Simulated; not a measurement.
Values are calculated unless marked as measured or tabulated.
Ac-, 90 electrons, occupied as [Rn] 6d2 7s2.

Code: a radial shooting solver on a logarithmic mesh with Libxc functionals. Model: scalar-relativistic Kohn-Sham, LDA (Slater exchange, VWN5 correlation), spin-polarised, spherical densities, finite nucleus; open shells are filled with parallel spins first (spin-orbit coupling, left out, can overturn this in heavy ions); Fermi nuclear charge, rms radius 5.6697 fm; hard spherical wall at 4 bohr.

Energy parts (eV):
total: -698690.98
kinetic: 810198.75
electron-nucleus: -1761390.18
Hartree: 264281.13
exchange-correlation: -11780.68

Orbitals (lengths in bohr, moments of r in powers of bohr; <r^-3> diverges for s and p1/2):
| orbital | occ. | eigenvalue (eV) | <r^4> | <r^-3> | <1/r> |
|---|---|---|---|---|---|
| 1s down | 1 | -106884.5 | 2.339e-07 | - | 115.6 |
| 1s up | 1 | -106884.5 | 2.339e-07 | - | 115.6 |
| 2s up | 1 | -19715.46 | 0.00003254 | - | 27.23 |
| 2s down | 1 | -19715.41 | 0.00003254 | - | 27.23 |
| 2p up | 3 | -16569.98 | 0.00002866 | 41270 | 23.15 |
| 2p down | 3 | -16569.94 | 0.00002866 | 41270 | 23.15 |
| 3s up | 1 | -4897.908 | 0.001152 | - | 10.06 |
| 3s down | 1 | -4897.884 | 0.001152 | - | 10.06 |
| 3p up | 3 | -4016.571 | 0.001341 | 9878 | 8.905 |
| 3p down | 3 | -4016.546 | 0.001341 | 9878 | 8.905 |
| 3d up | 5 | -3208.655 | 0.001032 | 1131 | 8.295 |
| 3d down | 5 | -3208.621 | 0.001032 | 1131 | 8.295 |
| 4s up | 1 | -1197.689 | 0.02382 | - | 4.379 |
| 4s down | 1 | -1197.647 | 0.02382 | - | 4.379 |
| 4p up | 3 | -909.2213 | 0.03265 | 2550 | 3.882 |
| 4p down | 3 | -909.1792 | 0.03265 | 2550 | 3.882 |
| 4d up | 5 | -604.6401 | 0.04171 | 263.8 | 3.505 |
| 4d down | 5 | -604.5914 | 0.04171 | 263.8 | 3.505 |
| 4f up | 7 | -276.7050 | 0.05202 | 57.67 | 3.153 |
| 4f down | 7 | -276.6530 | 0.05200 | 57.67 | 3.153 |
| 5s up | 1 | -238.6937 | 0.4594 | - | 1.944 |
| 5s down | 1 | -238.5584 | 0.4594 | - | 1.944 |
| 5p up | 3 | -151.4626 | 0.7667 | 572.7 | 1.679 |
| 5p down | 3 | -151.3290 | 0.7663 | 572.6 | 1.678 |
| 5d up | 5 | -56.9124 | 1.758 | 46.19 | 1.364 |
| 5d down | 5 | -56.7636 | 1.747 | 46.23 | 1.365 |
| 6s up | 1 | -19.7500 | 12.62 | - | 0.7974 |
| 6s down | 1 | -19.1829 | 12.36 | - | 0.8027 |
| 6p up | 3 | -0.3541 | 24.62 | 83.51 | 0.6415 |
| 6p down | 3 | 0.4883 | 24.27 | 85.42 | 0.6462 |
| 6d up | 2 | 19.9079 | 45.36 | 6.385 | 0.5170 |
| 6d down | 0 | 20.9423 | 45.30 | 6.427 | 0.5179 |
| 7s up | 1 | 25.1749 | 61.70 | - | 0.5325 |
| 7s down | 1 | 26.0441 | 62.01 | - | 0.5294 |
| 7p up | 0 | 38.7074 | 63.41 | 88.19 | 0.5668 |
| 7p down | 0 | 39.4454 | 63.79 | 87.61 | 0.5646 |
| 7d up | 0 | 61.6208 | 60.37 | 12.83 | 0.6094 |
| 7d down | 0 | 62.3200 | 60.44 | 12.88 | 0.6099 |

The highest occupied level is 7s down at 26.044 eV. The configuration is held as typed, so some empty levels lie below it. The density falls to 0.001 e/bohr^3 at r = 3.80 bohr. The electron density at the nucleus is 5.287e+06 e/bohr^3 (large components only). Summed over all electrons, <r^2> = 79.52 bohr^2, which gives a Langevin (diamagnetic) susceptibility term of -63 x 10^-6 cm^3/mol. The spin density at the nucleus is -9.33 e/bohr^3 (1s -0.12, 2s -0.61, 3s -0.05, 4s 0.32, 5s -0.37, 6s -15.81, 7s 7.31). The pressure on the wall is 353 GPa.

The run behind this needed 0.3 s (wall time) on one thread (processor not recorded).
